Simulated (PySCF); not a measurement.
Isomers of C5H9NO2Si, mass 143.040 u with the commonest isotopes. Theory: PBE0/pcSseg-1 in PySCF (dipole) on a GFN2-xTB geometry, gas phase. One conformer each, none proved a minimum here; rigid rotors.

Question: Order these by dipole moment, smallest first.
A. `[CH3:1][O:2][CH2:3][c:4]1[cH:5][n:6][o:7][c:8]1[SiH3:9]` with C1–O2–C3–C4 169°, O2–C3–C4–C5 164°
B. `[CH2:1]=[N:2][CH2:3][C@H:4]1[O:5][CH2:6][C:7](=[O:8])[SiH2:9]1` with C1–N2–C3–C4 137°, N2–C3–C4–O5 -89°, C3–C4–O5–C6 73°, C4–O5–C6–C7 33°, O5–C6–C7–O8 177°, C6–C7–Si9–C4 -15°
C. `[N:1]#[C:2][C@H:3]1[CH2:4][CH2:5][SiH2:6][O:7][CH2:8][O:9]1` with C2–C3–C4–C5 56°, C3–C4–C5–Si6 54°, C4–C5–Si6–O7 -62°, C5–Si6–O7–C8 64°

Answer: C (3.18 D), B (3.52 D), A (4.95 D).

Question: Order these by out-of-plane moment Σ m c² = (Ia + Ib − Ic)/2, largest first.
A. `[CH3:1][O:2][CH2:3][c:4]1[cH:5][n:6][o:7][c:8]1[SiH3:9]` with C1–O2–C3–C4 169°, O2–C3–C4–C5 164°
B. `[N:1]#[C:2][C@H:3]1[CH2:4][CH2:5][SiH2:6][O:7][CH2:8][O:9]1` with C2–C3–C4–C5 56°, C3–C4–C5–Si6 54°, C4–C5–Si6–O7 -62°, C5–Si6–O7–C8 64°
C. `[CH3:1][C:2](=[O:3])[O:4][CH2:5][C@H:6]([SiH3:7])[C:8]#[N:9]` with C1–C2–O4–C5 -177°, C2–O4–C5–C6 173°, O4–C5–C6–Si7 -33°
D. `[CH2:1]=[N:2][CH2:3][C@H:4]1[O:5][CH2:6][C:7](=[O:8])[SiH2:9]1` with C1–N2–C3–C4 137°, N2–C3–C4–O5 -89°, C3–C4–O5–C6 73°, C4–O5–C6–C7 33°, O5–C6–C7–O8 177°, C6–C7–Si9–C4 -15°

Answer: D (116.98 u·Å²), B (97.45 u·Å²), C (21.33 u·Å²), A (7.46 u·Å²).

Question: Order these by radius of gyration √(Σ m r²/M), smallest first.
A. `[CH3:1][C:2](=[O:3])[O:4][CH2:5][C@H:6]([SiH3:7])[C:8]#[N:9]` with C1–C2–O4–C5 -177°, C2–O4–C5–C6 173°, O4–C5–C6–Si7 -33°
B. `[N:1]#[C:2][C@H:3]1[CH2:4][CH2:5][SiH2:6][O:7][CH2:8][O:9]1` with C2–C3–C4–C5 56°, C3–C4–C5–Si6 54°, C4–C5–Si6–O7 -62°, C5–Si6–O7–C8 64°
C. `[CH3:1][O:2][CH2:3][c:4]1[cH:5][n:6][o:7][c:8]1[SiH3:9]` with C1–O2–C3–C4 169°, O2–C3–C4–C5 164°

Answer: B (1.933 Å), C (2.179 Å), A (2.419 Å).

```tsv
SMILES	point group	Ia (u·Å²)	Ib (u·Å²)	Ic (u·Å²)	κ	μa (D)	μb (D)	μc (D)
COCc1cnoc1[SiH3]	C1	232.48	453.83	671.39	-0.49	4.35	2.29	0.57
CC(=O)OC[C@H]([SiH3])C#N	C1	204.93	653.43	815.71	-0.83	2.93	3.46	1.72
N#C[C@H]1CC[SiH2]OCO1	C1	263.00	368.86	436.95	-0.44	0.70	1.53	2.70
C=NC[C@H]1OCC(=O)[SiH2]1	C1	292.04	356.68	414.76	-0.22	3.48	0.23	0.46
```

Time and hardware: 4 timed runs behind this (PBE0/pcSseg-1 NMR shielding; inputs of 18 atoms) needed 35 to 98 s of wall time each, on one thread of various Arm Neoverse and Intel Xeon processors. The hosts were shared with other jobs.
